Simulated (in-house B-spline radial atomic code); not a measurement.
Atomic self-consistent-field run: neutral tennessine (an excited or competing configuration). Method: Dirac-Hartree-Fock, average of configuration, Fermi nucleus of rms radius 6.1289 fm. Calculated with a radial B-spline atomic code at the basis-set limit.

Command:
```bash
python run_scf.py task.json out
```
Settings (nuclear radius in fm, mass in u):
```
Z                117
configuration    [Rn] 5f14 6d10 6f1 7s2 7p4
hamiltonian      dirac
method           hf
spin_polarised   False
nucleus          fermi
rms_radius       6.1289
atomic_mass      294.21084
speed_of_light   137.035999084
```

Output (hartree, bohr):
```
 radial grid: 91 intervals, B-splines of order 8, outer radius 144.5 bohr

 iter        energy (Eh)    residual
    1      -53479.958012    4.98e+00
    2      -53491.216392    4.22e-01
    3      -53491.870650    1.54e-01
    4      -53491.929040    6.33e-02
    5      -53491.937180    1.19e-02
    6      -53491.937855    1.34e-03
    7      -53491.937869    2.09e-04
    8      -53491.937870    4.83e-05
    9      -53491.937870    1.39e-05
   10      -53491.937870    8.22e-07

 total energy                    -53491.93787
 kinetic                           80627.5972
 electron-nucleus                -152064.0452
 electron-electron                 17944.5101

 first-order corrections (not in the total)
   Gaunt                           106.0184
   retardation                     -10.5234
   frequency dependence             -3.0817
   Uehling                         -43.6682
   Wichmann-Kroll                    2.8128
   recoil                            0.0443

 orbital      occ     eigenvalue          <r>       <r^2>       <1/r>     <1/r^2>       r_max    small
 1s1/2      2.000     -7988.1066   0.00898718 0.000119681     209.475      153404    0.004635  2.31e-01
 2s1/2      2.000     -1669.8142    0.0367952  0.00168286     57.1169     32329.3     0.03163  5.77e-02
 2p1/2      2.000     -1631.9587    0.0280644  0.00105421     58.6274     13017.2     0.01983  5.88e-02
 2p3/2      4.000     -1116.2819    0.0423928  0.00219976     30.3046     1278.03      0.0328  4.26e-02
 3s1/2      2.000      -457.0230    0.0983751   0.0112684     19.6709     7935.31     0.09196  2.03e-02
 3p1/2      2.000      -437.5707    0.0904133  0.00973167     19.9183     3407.01     0.08305  2.05e-02
 3p3/2      4.000      -311.1078     0.115883   0.0156933     12.4419     345.665      0.1079  1.58e-02
 3d3/2      4.000      -279.8605    0.0986319   0.0114477     12.3143     194.354     0.08133  1.56e-02
 3d5/2      6.000      -259.6929     0.105354   0.0129332     11.3169     157.613     0.08726  1.47e-02
 4s1/2      2.000      -136.2805     0.211383   0.0507067      8.2703     2325.41      0.2043  7.98e-03
 4p1/2      2.000      -126.4264     0.206354   0.0487753     8.25163     997.413      0.1982  7.94e-03
 4p3/2      4.000       -89.5557      0.25148   0.0720044     5.77014     105.933      0.2428  6.19e-03
 4d3/2      4.000       -74.0455     0.242539   0.0678414     5.59383     58.3122      0.2289  5.93e-03
 4d5/2      6.000       -68.3826     0.254223   0.0743052     5.23443     47.5416      0.2401  5.57e-03
 5s1/2      2.000       -38.3609     0.417296    0.194984     3.79025     702.111      0.4059  3.05e-03
 5p1/2      2.000       -33.7427     0.422057    0.200366     3.70354     293.009      0.4078  2.95e-03
 5p3/2      4.000       -22.9224     0.507172    0.288646     2.76651     31.7111       0.489  2.25e-03
 4f5/2      6.000       -48.1309     0.233177   0.0625769     5.01748     30.0977      0.1951  5.19e-03
 4f7/2      8.000       -46.4608     0.238569   0.0653525     4.88515     28.3337      0.1998  5.04e-03
 5d3/2      4.000       -16.0678     0.531364    0.319635     2.56687     16.4268       0.502  2.00e-03
 5d5/2      6.000       -14.5583     0.555545     0.34901     2.42096      13.401      0.5242  1.85e-03
 6s1/2      2.000        -8.6394     0.831806    0.771199     1.73451     188.907      0.7913  9.90e-04
 6p1/2      2.000        -6.7869     0.875383    0.857399     1.63376     73.7073      0.8222  8.98e-04
 6p3/2      4.000        -4.1579      1.08679     1.32068     1.22077     7.28768       1.004  5.94e-04
 5f5/2      6.000        -6.1968     0.620346    0.443619     2.08294     7.14011      0.5516  1.43e-03
 5f7/2      8.000        -5.8506     0.634414    0.463841     2.02911     6.68957      0.5631  1.37e-03
 6d3/2      4.000        -1.7987      1.30345     1.92619     1.00285     3.04369       1.146  4.14e-04
 6d5/2      6.000        -1.5594      1.38427     2.17365    0.934587     2.39471       1.209  3.64e-04
 6f5/2      0.429        -0.0313      17.9108     356.877   0.0629795  0.00457615       15.93  8.49e-07
 6f7/2      0.571        -0.0313      17.8894     356.123   0.0630895  0.00459864       15.91  8.52e-07
 7s1/2      2.000        -1.3661      1.88598     3.98816    0.704507     34.8348       1.694  2.12e-04
 7p1/2      1.333        -0.8596      2.14526     5.18461    0.612096      11.309       1.885  1.62e-04
 7p3/2      2.667        -0.4835      2.89092     9.44374    0.436638    0.956653       2.489  8.43e-05
```

Run time, properties included: 7 s on 1 thread of Arm Neoverse V1 (shared host).

For the Dirac Hamiltonian the kinetic term is c α·p + (β - 1)c².
